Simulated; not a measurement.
`CC(=S)[O][GeH3]` → `CC(O)=S` + `[GeH2]`  (germylene loss)

Gas-phase electronic energies from the program, PBE0-D4/def2-TZVP geometries. CCSD(T)/CBS adds triple-zeta CCSD(T) − MP2 to the extrapolated MP2 energy (def2 sets, frozen cores). Functionals use def2-TZVPP. For Ge outer-core shells are correlated without core-valence functions, which leaves a few kJ/mol of doubt a bond. Scalar relativity is left out up to krypton. One conformer a species, not always the lowest.

`CC(=S)[O][GeH3]`:

Cartesian coordinates in Å:
```
C 0.786 0.777 -0.886
C -0.692 0.859 -0.664
S -1.657 1.907 -1.449
O -1.201 0.016 0.225
Ge -0.322 -1.225 1.212
H 1.322 0.967 0.051
H 1.065 -0.226 -1.228
H 1.104 1.504 -1.628
H -1.458 -1.849 2.019
H 0.708 -0.507 2.093
H 0.346 -2.223 0.258
```

`CC(O)=S`:

Z-matrix (Å, degrees):
```
C
C 1 1.488
H 1 1.094 2 109.4
H 1 1.094 2 109.4 3 -116.9
H 1 1.085 2 111.0 3 121.6
O 2 1.331 1 111.2 3 58.3
S 2 1.627 1 126.1 3 -121.7
H 6 0.969 2 107.1 1 180.0
```

`[GeH2]`:

Z-matrix (Å, degrees):
```
Ge
H 1 1.595
H 1 1.594 2 90.6
```

CCSD(T)/CBS gives +166.8 kJ/mol.

(1) Another level gave +165.3 kJ/mol. Which?
A. B2PLYP/def2-TZVPP
B. PBE0-D4/def2-TZVPP
C. SCS-MP2/def2-TZVPP
D. BHLYP/def2-TZVPP

Largest T1 diagnostic among the species: 0.017.

Answers

(1) B. PBE0-D4 165.3, B2PLYP 157.9, SCS-MP2/def2-TZVPP 177.4, BHLYP 150.4 kJ/mol.

Leaving LDA and LC-ωPBE aside and taking each functional with its dispersion term where it has one, the values, not all of them listed here, spread over 36.8 kJ/mol, from BLYP-D4 to PBE-QIDH. LDA lies +41.8 kJ/mol from PBE without D4. From BLYP to BHLYP (50 % exact exchange), in def2-TZVPP and without D4, ΔE moves by +27.5 kJ/mol. The D4 term adds +15.7 kJ/mol with B3LYP and +8.6 kJ/mol with PBE0; it sums over pairs of atoms, weighted by their polarisabilities, and B3LYP, whose exchange is more repulsive, gets the larger term.

B3LYP here is the variant with VWN-RPA as its local correlation; programs differ in this.

CCSD(T)/CBS has its own doubt, a few kJ/mol and more with outer-core shells, so smaller differences from it don't rank the levels.

Wall times of runs on species here (3 to 11 atoms): BLYP-D4/def2-TZVPP single point (3 runs), 0.45 to 2.7 s each; PBE0-D4/def2-TZVPP single point (3 runs), 0.55 to 17 s each; LC-wPBE/def2-TZVPP single point (2 runs), 2.6 to 3.9 s each; PBE0-D4/def2-TZVP relaxation (3 runs), 2.7 s to 2.3 min each; CCSD(T)/def2-TZVPP single point (3 runs), 1.2 s to 7.3 min each; PBE0-D4/def2-TZVP vibrational analysis (3 runs), 3 s to 4.2 min each. They ran on 2 to 4 threads of Arm Neoverse V1 or Intel Xeon at 2.5 GHz (where recorded). Some hosts were shared, so the times are rough. The program was a development build.
